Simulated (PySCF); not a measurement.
Isomers of C4H5N3 and their computed core-level spectra.

Method: delta-SCF UKS SCAN, pcX-2 on the ionised atom, pcseg-1 elsewhere, spin-free X2C in PySCF 2.14.0. Geometries: GFN2-xTB; isolated species, one conformer each.

Line lists (1s up to Mg, 2p3/2 beyond; areas count atoms within a level, one atom standing for each set equivalent by bonding):
1. C 1s: 290.18 (area 1), 291.23 (area 2), 291.98 (area 1) eV; N 1s: 405.67 (area 2), 408.11 (area 1) eV
2. C 1s: 291.75 (area 1), 291.88 (area 1), 292.13 (area 2) eV; N 1s: 405.91 (area 2), 406.50 (area 1) eV
3. C 1s: 291.42 (area 1), 291.88 (area 1), 292.53 (area 1), 292.58 (area 1) eV; N 1s: 405.49 (area 1), 405.72 (area 1), 406.18 (area 1) eV
4. C 1s: 291.41 (area 1), 291.56 (area 1), 292.27 (area 1), 292.45 (area 1) eV; N 1s: 405.76 (area 1), 405.80 (area 1), 406.66 (area 1) eV
5. C 1s: 290.40 (area 1), 290.96 (area 1), 291.43 (area 1), 292.02 (area 1) eV; N 1s: 405.40 (area 1), 405.99 (area 1), 407.32 (area 1) eV

Structures:
A. `Cc1ccnnn1`
B. `n1ccnn1C=C`
C. `CC1=CN=NN=C1`
D. `C=Cc1cnn[nH]1`
E. `Cc1cnncn1`

**Question.** Match each list to its structure.

**Answer.** 
- 1 = B: another candidate has the same counts of sites, so positions decide. C 1s: 290.18 terminal =CH2 carbon, 291.23 aromatic CH next to a ring nitrogen (×2), 291.98 vinylic carbon bearing nitrogen; N 1s: 405.67 pyridine-type nitrogen (×2), 408.11 pyrrole-type nitrogen.
- 2 = C: another candidate has the same counts of sites, so positions decide. C 1s: 291.75 benzylic-type carbon, 291.88 substituted aromatic carbon, 292.13 aromatic CH next to a ring nitrogen (×2); N 1s: 405.91 pyridine-type nitrogen (×2), 406.50 pyridine-type nitrogen.
- 3 = E: another candidate has the same counts of sites, so positions decide. C 1s: 291.42 benzylic-type carbon, 291.88 aromatic CH next to a ring nitrogen, 292.53 substituted aromatic carbon, 292.58 aromatic CH next to a ring nitrogen; N 1s: 405.49 pyridine-type nitrogen, 405.72 pyridine-type nitrogen, 406.18 pyridine-type nitrogen.
- 4 = A: another candidate has the same counts of sites, so positions decide. C 1s: 291.41 benzylic-type carbon, 291.56 aromatic CH carbon, 292.27 aromatic CH next to a ring nitrogen, 292.45 substituted aromatic carbon; N 1s: 405.76 pyridine-type nitrogen, 405.80 pyridine-type nitrogen, 406.66 pyridine-type nitrogen.
- 5 = D: another candidate has the same counts of sites, so positions decide. C 1s: 290.40 terminal =CH2 carbon, 290.96 aromatic CH next to a ring nitrogen, 291.43 alkene CH carbon, 292.02 substituted aromatic carbon; N 1s: 405.40 pyridine-type nitrogen, 405.99 pyridine-type nitrogen, 407.32 pyrrole-type nitrogen.

2 of these hole states are spin-contaminated (⟨S²⟩ up to 0.88, against 0.75; counted from 0.85) and less certain.

Time and hardware: 5 timed runs behind this (inputs of 12 atoms) took 69 s to 4.3 min of wall time each (median 2.8 min), on one thread of Arm Neoverse V1 (where recorded). Some hosts were shared with other jobs, which can slow a run.
